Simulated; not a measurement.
Geometry optimisation, DFT PBEsol, scalar-relativistic, plane waves, PAW.

Input:

```yaml
crystal:
  lattice:
    - [5.048742, 0.0, 0.0]
    - [0.0, 5.048742, 0.0]
    - [0.0, 0.0, 17.379219]
  atoms:
    - { symbol: H, position: [0.42778688, 0.0, 0.05753998] }
    - { symbol: H, position: [0.07221316, 0.0, 0.05753998] }
    - { symbol: H, position: [0.92778692, 0.0, 0.05753998] }
    - { symbol: H, position: [0.5722132, 0.0, 0.05753998] }
    - { symbol: H, position: [0.42778688, 0.50000004, 0.05753998] }
    - { symbol: H, position: [0.07221316, 0.50000004, 0.05753998] }
    - { symbol: H, position: [0.92778692, 0.50000004, 0.05753998] }
    - { symbol: H, position: [0.5722132, 0.50000004, 0.05753998] }
    - { symbol: C, position: [0.25000002, 0.0, 0.09406061] }
    - { symbol: C, position: [0.75000006, 0.0, 0.09406061] }
    - { symbol: C, position: [0.25000002, 0.50000004, 0.09406061] }
    - { symbol: C, position: [0.75000006, 0.50000004, 0.09406061] }
    - { symbol: C, position: [0.25000002, 0.25000002, 0.14541505] }
    - { symbol: C, position: [0.75000006, 0.25000002, 0.14541505] }
    - { symbol: C, position: [0.25000002, 0.75000006, 0.14541505] }
    - { symbol: C, position: [0.75000006, 0.75000006, 0.14541505] }
    - { symbol: C, position: [0.0, 0.25000002, 0.19676949] }
    - { symbol: C, position: [0.50000004, 0.25000002, 0.19676949] }
    - { symbol: C, position: [0.0, 0.75000006, 0.19676949] }
    - { symbol: C, position: [0.50000004, 0.75000006, 0.19676949] }
    - { symbol: C, position: [0.0, 0.0, 0.24812392] }
    - { symbol: C, position: [0.50000004, 0.0, 0.24812392] }
    - { symbol: C, position: [0.0, 0.50000004, 0.24812392] }
    - { symbol: C, position: [0.50000004, 0.50000004, 0.24812392] }
    - { symbol: C, position: [0.25000002, 0.0969069, 0.29372436] }
    - { symbol: C, position: [0.75000006, 0.0969069, 0.29372436] }
    - { symbol: C, position: [0.25000002, 0.40309314, 0.29372436] }
    - { symbol: C, position: [0.75000006, 0.40309314, 0.29372436] }
    - { symbol: F, position: [0.75000006, 0.00291223, 0.36706014] }
    - { symbol: F, position: [0.25000002, 0.49708781, 0.36706014] }
    - { symbol: F, position: [0.75000006, 0.49708781, 0.36706014] }
    - { symbol: B, position: [0.75000006, 0.40309314, 0.44588992], spin: 1.0 }
    - { symbol: F, position: [1.08333342, 0.8656357, 0.34922275] }
    - { symbol: F, position: [0.8893355, 0.62197132, 0.46870453] }
    - { symbol: F, position: [0.49077857, 0.41432867, 0.46870453] }
magnetization:
  spin_polarized: true
basis:
  ecutwfc: 420.0
kpoints:
  mp_grid: { grid: [3, 3, 1] }
hamiltonian:
  xc: pbesol
  pseudopotentials: { kind: paw, paw: { folder: soft_1 } }
scf:
  occupations: { method: gaussian, width: 0.02 }
  lower_state_search: "off"
relax:
  f_tol: 0.03
  max_steps: 60
  adjacent_minimum: "off"
  constraints: [{ sites: [0, 1, 2, 3, 4, 5, 6, 7, 8, 9, 10, 11, 12, 13, 14, 15] }]
output:
  write_density: true
  write_potential: true
  elf: true
  volumetric_format: npy
```

Command:

```bash
$ dft run input.yaml --threads 4 --pin off --max-ram 10240MiB --backend cpu --events-out ev --progress --plain --runs-dir out
```

Q: Where does it end, and by what steps?

A: The run converged. The force dipped under the threshold on the way, but the program's further checks kept it going. Limits of this set-up: thin slab, slab without dipole correction, no dispersion correction for a molecule that may bind weakly, PAW files made for another functional, a typed lattice constant that wasn't relaxed here. After 29 steps the energy has fallen by 7.386 eV; F35 moved furthest, 3.06 Å. Parted: F31–B32 (1.45 → 3.78 Å). Joined: C25–F33 (1.73 → 1.35 Å).

```csv
step,energy less start (eV),largest force component (eV/Å),accepted
0,0.0000,6.233,yes
2,-4.6629,2.930,yes
4,-6.3049,1.433,yes
6,-7.0691,0.852,yes
8,-7.2835,0.346,yes
10,-7.3482,0.261,yes
12,-7.3643,0.209,yes
14,-7.3719,0.300,yes
16,-7.3761,0.251,yes
18,-7.3812,0.201,yes
20,-7.3832,0.204,yes
22,-7.3843,0.007,yes
24,-7.3847,0.100,yes
26,-7.3850,0.012,yes
28,-7.3854,0.032,yes
29,-7.3856,0.011,yes
```

```xyz
35
Lattice="5.0487 0.0000 0.0000 0.0000 5.0487 0.0000 0.0000 0.0000 17.3792" Properties=species:S:1:pos:R:3
H 2.160 0.000 1.000
H 0.365 0.000 1.000
H 4.684 0.000 1.000
H 2.889 0.000 1.000
H 2.160 2.524 1.000
H 0.365 2.524 1.000
H 4.684 2.524 1.000
H 2.889 2.524 1.000
C 1.262 0.000 1.635
C 3.787 0.000 1.635
C 1.262 2.524 1.635
C 3.787 2.524 1.635
C 1.262 1.262 2.527
C 3.787 1.262 2.527
C 1.262 3.787 2.527
C 3.787 3.787 2.527
C 0.000 1.262 3.355
C 2.524 1.262 3.355
C 0.000 3.787 3.481
C 2.524 3.787 3.481
C 0.000 0.071 4.317
C 2.524 0.071 4.317
C 0.000 2.453 4.317
C 2.524 2.453 4.317
C 1.262 0.444 5.122
C 3.786 0.445 5.122
C 1.262 2.080 5.122
C 3.787 2.079 5.122
F 3.786 -0.001 6.398
F 1.262 2.525 6.398
F 3.786 2.526 6.398
B 4.637 1.418 9.909
F 6.311 5.047 6.398
F 5.366 2.450 10.271
F 3.699 0.960 10.711
```

Whether the end is a true minimum wasn't checked by a vibrational analysis.

Time of the run: 8.1 min on 4 threads of Arm Neoverse V1 (shared host), peak memory 1.4 GiB.
